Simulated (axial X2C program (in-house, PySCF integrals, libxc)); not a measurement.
**Which molecule has these constants?**

All values come from calculations with an in-house all-electron X2C program for linear molecules (integrals from PySCF), spin-free (one-electron X2C) or two-component (2c: spin–orbit coupling with atomic mean-field Coulomb and Gaunt terms, which also bring small scalar terms), in Dyall basis sets with cores contracted in-house; open shells are unrestricted.

A two-component PBE0 calculation in a Dyall 3-zeta basis gave Re = 2.319 Å, ωe = 576.6 cm⁻¹, De = 0.39 eV, Ω = 1/2.

Task: Which molecule is it?
A. HAt⁻
B. HBr⁻
C. HCl⁻

Result: A. The others have HBr⁻ 1.501 Å and 1392.2 cm⁻¹ (Ω = 1/2); HCl⁻ 1.314 Å and 2366.6 cm⁻¹ (Ω = 1/2).

Each entry is the lowest single determinant of a limited PBE0 search at one distance. De goes to single-determinant-based atoms at the same level (for ions the charge split of lowest energy) and is withheld (n/a) where an atom does not fit its ground term or J level. Main or longest-lived isotopes.

Run times: 3 timed runs behind this (inputs of 2 atoms) took 3.2 to 7.3 s of wall time each, on one thread of various AMD EPYC and Arm Neoverse processors. The hosts were shared with other jobs.
